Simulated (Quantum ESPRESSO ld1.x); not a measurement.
Fm13+, configuration [Hg] 5f5 6p2 (the NIST ground configuration). Method: Dirac Kohn-Sham, PBEsol, spin-unpolarised, spherical densities, point nucleus; open shells are shared between the two j in proportion to 2j + 1; computed with ld1.x of Quantum ESPRESSO 7.5.

X-ray form factor f0, the Fourier transform of the density (f0(0) = 87):

sin(theta)/lambda (1/angstrom)  f0 (electrons)
0.05                                    86.569
0.1                                     85.308
0.15                                    83.306
0.2                                     80.699
0.25                                    77.645
0.3                                     74.311
0.4                                     67.388
0.5                                     60.823
0.6                                     55.037
0.8                                     45.921
1                                       39.254
1.25                                    32.949
1.5                                     27.924
2                                       20.392

Time and hardware: the run behind this took 1.4 s on one thread (processor not recorded).
